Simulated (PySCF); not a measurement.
Calculation: PySCF 2.14.0 with B3LYP-D3(BJ)/def2-TZVP // BP86-D3(BJ)/def2-SVP. Gas-phase values, no solvent. One relaxed conformer stands for a flexible species; it need not be the lowest. B3LYP has the VWN-RPA correlation part, as in Gaussian. 

Reference species: [Ti(OCH3)4] (neutral, multiplicity 1).

```json
{
 "charge on the central atom (Mulliken)": "1.56 e",
 "HOMO": "-7.44 eV"
}
```

Changed species: [Ta(=O)(OCH3)3] (M = Ta, oxo; the reference has M = Ti).

**Question.** Predict the effect on the charge on the central atom (Mulliken) and HOMO.

**Answer.** the charge on the central atom (Mulliken) falls by 0.09 e, to 1.47 e; the HOMO decreases by 0.50 eV, to -7.94 eV.
